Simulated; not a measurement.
Isolated molecules relaxed with PBE0-D4/def2-TZVP; ΔE leaves out vibrations. CCSD(T)/CBS is the MP2 limit (def2-TZVPP, def2-QZVPP) plus CCSD(T) − MP2 in def2-TZVPP, frozen cores. This one scheme is used for every species. Functionals use def2-TZVPP. Each species was taken in one conformer, which may not be the lowest.

Consider the cleavage of the B–Si bond: `CB[SiH2]C` + `BNC` → `BN(C)BC` + `C[SiH3]`.

`CB[SiH2]C`:

```xyz
13

C     1.947   -0.357    0.252
B     1.084    0.740   -0.428
Si   -0.934    0.759   -0.459
C    -1.754   -0.669    0.446
H     2.912   -0.007    0.627
H     1.449   -0.968    1.006
H     2.194   -1.037   -0.584
H     1.653    1.612   -1.029
H    -1.398    0.778   -1.881
H    -1.387    2.052    0.143
H    -1.459   -0.681    1.499
H    -2.842   -0.594    0.403
H    -1.465   -1.627    0.007
```

`BNC`:

Cartesian coordinates in Å:
```
B 0.126 -0.964 1.019
N 0.508 -0.132 -0.018
C -0.335 0.783 -0.752
H -1.017 -0.956 1.378
H 0.950 -1.668 1.527
H 1.469 -0.136 -0.323
H -1.349 0.723 -0.359
H 0.012 1.816 -0.654
H -0.364 0.535 -1.818
```

`BN(C)BC`:

```xyz
14

B     1.027    1.568   -0.898
N     0.214    0.593   -0.275
C    -1.140    0.939    0.150
B     0.716   -0.732   -0.061
C    -0.096   -1.877    0.623
H     0.592    2.673   -1.068
H     2.130    1.273   -1.242
H    -1.265    0.788    1.225
H    -1.342    1.985   -0.076
H    -1.883    0.325   -0.364
H     1.836   -0.940   -0.430
H    -0.068   -2.776   -0.001
H    -1.136   -1.656    0.868
H     0.416   -2.163    1.550
```

`C[SiH3]`:

Z-matrix (Å, degrees):
```
C
Si 1 1.871
H 1 1.092 2 110.8
H 1 1.092 2 110.8 3 -120.0
H 1 1.092 2 110.8 3 120.0
H 2 1.488 1 110.7 3 -179.9
H 2 1.488 1 110.7 3 -59.9
H 2 1.488 1 110.7 3 60.1
```

CCSD(T)/CBS gives -1.26 eV.

Q: Another level gave -1.27 eV. Which?
A. PBE0-D4/def2-TZVPP
B. PBE-D4/def2-TZVPP
C. SCS-MP2/def2-TZVPP
D. CCSD(T)/def2-TZVPP

A: D. CCSD(T)/def2-TZVPP -1.27, PBE-D4 -1.09, PBE0-D4 -1.15, SCS-MP2/def2-TZVPP -1.33 eV.

Largest T1 diagnostic among the species: 0.012.

From PBE to PBE0 (25 % exact exchange), in def2-TZVPP and without D4, ΔE moves by −0.06 eV.

CCSD(T)/CBS has its own doubt, a few kJ/mol and more with outer-core shells, so smaller differences from it don't rank the levels.

Wall times of runs on species here (8 to 14 atoms): PBE-D4/def2-TZVPP single point (4 runs), 0.75 to 3 s each; PBE0-D4/def2-TZVPP single point (4 runs), 0.7 to 3.1 s each; PBE0-D4/def2-TZVP relaxation (4 runs), 2.9 to 27 s each; MP2/def2-QZVPP single point (3 runs), 4.6 to 29 s each; PBE0-D4/def2-TZVP vibrational analysis (2 runs), 18 to 28 s each; CCSD(T)/def2-TZVPP single point (4 runs), 3.9 s to 3.3 min each. They ran on 4 threads of Arm Neoverse V1 or Arm Neoverse V2. The hosts were shared with other jobs. The program was a development build.
